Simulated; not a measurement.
Reactions of BClH₄SSi, SMILES `S[SiH2]BCl`.

Program: an electronic-structure code. Geometries: PBE0-D4/def2-TZVP. ΔE: electronic, gas phase. CBS: MP2 limit from def2 TZ/QZ plus the TZ coupled-cluster correction, frozen cores. This one scheme is used for every species. Functionals use def2-TZVPP. For Mg outer-core shells are correlated without core-valence functions, which leaves a few kJ/mol of doubt a bond. One conformer a species, not always the lowest. Close contacts that the SMILES don't draw, and that count in the energies: Cl···B 2.14 Å in `S[SiH2]BCCl`; S···Al 2.56 Å in `[F][AlH][CH2][SiH2]S`.

```tsv
reaction	HF/CBS(def2) (eV)	ωB97X-V (eV)	PBE0-D4 (eV)	r2SCAN-D4 (eV)
`S[SiH2]BCl` + `NC[SiH2]N` → `N[SiH2]CBCl` + `N[SiH2]S`	-2.06	-1.94	-1.91	-2.01
`S[SiH2]BCl` + `BB(C)CCl` → `S[SiH2]BCCl` + `BB(C)Cl`	0.06	-0.13	-0.19	-0.17
`S[SiH2]BCl` + `O[SiH3]` → `[SiH3]O[SiH2]S` + `BCl`	-1.70	-1.40	-1.26	-1.35
`S[SiH2]BCl` + `OCF` → `FCOB[SiH2]S` + HCl	-0.41	-0.36	-0.30	-0.31
`S[SiH2]BCl` + `ClBCCl` → `S[SiH2]BCCl` + `ClBCl`	0.15	-0.10	-0.16	-0.14
`S[SiH2]BCl` + `C[CH]([SiH3])[AlH][NH2]` → `CC([SiH3])BCl` + `[NH2][AlH][SiH2]S`	-0.48	-0.47	-0.51	-0.47
`S[SiH2]BCl` + `C=C=CC` → `C=C=C(C)BCl` + `[SiH3]S`	-0.68	-0.63	-0.60	-0.65
`S[SiH2]BCl` + `OCS` → `OCS[SiH2]S` + `BCl`	-0.89	-0.94	-0.95	-0.99
`S[SiH2]BCl` + `C[S][Mg][OH]` → `CS[SiH2]BCl` + `[OH][Mg][SH]`	-0.18	-0.22	-0.20	-0.20
`S[SiH2]BCl` + `[F][AlH][CH2]CCl` → `[F][AlH][CH2][SiH2]S` + `ClBCCl`	-0.99	-1.18	-1.21	-1.25
```

(1) Give the CCSD(T)/CBS values in the same order. (An estimate is asked.)

Largest T1 diagnostic: 0.013, for `FCOB[SiH2]S`.

## Answers

(1) The calculation gave: -1.99, -0.16, -1.41, -0.35, -0.11, -0.45, -0.62, -0.97, -0.21, -1.18 eV.

Wall-clock times of runs on species here (2 to 15 atoms): PBE0-D4/def2-TZVPP single point (28 runs), 0.2 to 5.5 s each on 2 to 4 threads, plus one NVIDIA H100 GPU for one of the runs; PBE0-D4/def2-TZVP vibrational analysis (19 runs), 1.5 s to 4 min each on 2 to 4 threads. They ran on various AMD EPYC, Arm Neoverse and Intel Xeon processors (where recorded). Some hosts and some GPUs were shared, so the times are rough. The program was a development build.
